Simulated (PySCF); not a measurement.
[Co(NCH)5]2+: Co(II) (d7), charge +2. The structure is a model geometry with rigid ligands and bond lengths from ionic radii and apical angle changed to 95.00°, not a minimum; coordination square pyramidal, point group C4v, metal–donor distances 2.10 Å.

```
16

Co    0.0000    0.0000    0.0000
N     0.0000    0.0000    2.1050
C     0.0000    0.0000    3.2550
H     0.0000    0.0000    4.3350
N     2.0970    0.0000   -0.1835
C     3.2426    0.0000   -0.2837
H     4.3185    0.0000   -0.3778
N    -2.0970    0.0000   -0.1835
C    -3.2426    0.0000   -0.2837
H    -4.3185    0.0000   -0.3778
N     0.0000    2.0970   -0.1835
C     0.0000    3.2426   -0.2837
H     0.0000    4.3185   -0.3778
N     0.0000   -2.0970   -0.1835
C     0.0000   -3.2426   -0.2837
H     0.0000   -4.3185   -0.3778
```

Method (PySCF 2.14, density fitting): CASSCF(7,5) with orbitals averaged over all microstates of the shell, strongly contracted NEVPT2 on the averaged canonical orbitals; basis x2c-TZVPall on the metal, x2c-SVPall elsewhere; spin-free X2C; gas phase; spin-orbit coupling by state interaction with the mean-field operator over all roots.

Q: What is the ground state?

A: 4A2 (S = 3/2, orbital degeneracy 1), orbital occupations from the lowest 1.9 1.9 1.1 1.0 1.1, by NEVPT2, but only 28 cm⁻¹ below 4E, which doesn't decide their order.

Q: Where do the spin-allowed transitions within the shell lie?

A: By NEVPT2: 4E at 28 cm⁻¹; 4B2 at 4229 cm⁻¹; 4E at 8239 cm⁻¹ (1214 nm); 4B1 at 15459 cm⁻¹ (647 nm); 4E at 19869 cm⁻¹ (503 nm); 4A2 at 24784 cm⁻¹ (403 nm). The strongest, at 19869 cm⁻¹, has f = 1.1e-04.

Q: Which is the lowest state of another spin?

A: 2A1 at 8938 cm⁻¹ by NEVPT2; CASSCF alone puts it at 13065 cm⁻¹ above the same ground state.

Q: What ligand-field parameters describe the result?

A: At CASSCF level (the NEVPT2 levels don't fit a ligand-field model well): orbital energies 0, 0, 903, 3941, 9597 cm⁻¹; B = 1198 cm⁻¹; C = 4447 cm⁻¹; B over its free-ion value at the same level 0.958; rms of the fit 76 cm⁻¹; ζ = 516 cm⁻¹ (free ion 526).

Q: What are the magnetic parameters?

A: Degenerate or low-lying orbital states mix with the ground state, so no spin-only Hamiltonian applies. The lowest spin-orbit level is 2-fold, effective g = 2.55, 5.39, 5.39; the next lies at 283.9 cm⁻¹. μeff is 5.44 μB at 300 K and 4.13 μB at 10 K; the spin-only value is 3.88 μB.

The geometry is a model, and the complex may not exist in this form. 4E (28 cm⁻¹) lies within 300 cm⁻¹ of 4A2 at NEVPT2 level, inside the method's error: their order is undecided, and g values and low-temperature moments can hang on it. NEVPT2 lifts 4B2 from 3389 to 4229 cm⁻¹; on the d shell alone such lifts tend to overshoot. Gaps between spin states lean to high spin in this active space.

The job took 21 s on one thread of Arm Neoverse V2 (shared host), with 213 basis functions and a peak of 0.59 GiB, launched as `OMP_NUM_THREADS=1 python lf_run.py task.json out`.
